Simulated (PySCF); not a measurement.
PySCF was given this input:
```python
from pyscf import gto, scf, ci

mol = gto.M(
    atom='''
S     0.10558214   -0.00190789    0.04613646
H    -0.31822157    0.99705449   -0.76565970
H    -0.35082551   -0.98045104   -0.77282250
H    -1.02026722    0.01392277    0.80029891
''',
    basis='pcseg-1',
    charge=1,
    verbose=4,
)

mf = scf.RHF(mol)
mf.kernel()

myci = ci.CISD(mf)
myci.kernel()
print('E(CISD) = %.10f' % myci.e_tot)
```

**Question.** What SCF-reference HOMO energy does CISD/pcseg-1 run with PySCF give?

**Answer.** -21.45 eV

**Question.** What number of basis functions does CISD/pcseg-1 give?

**Answer.** 33

**Question.** What SCF-reference Mulliken (on the basis functions themselves) charges in atom order does CISD/pcseg-1 give?

**Answer.** S1 0.33, H2 0.22, H3 0.22, H4 0.22

**Question.** What total energy does CISD/pcseg-1 give?

**Answer.** -399.104469 Ha
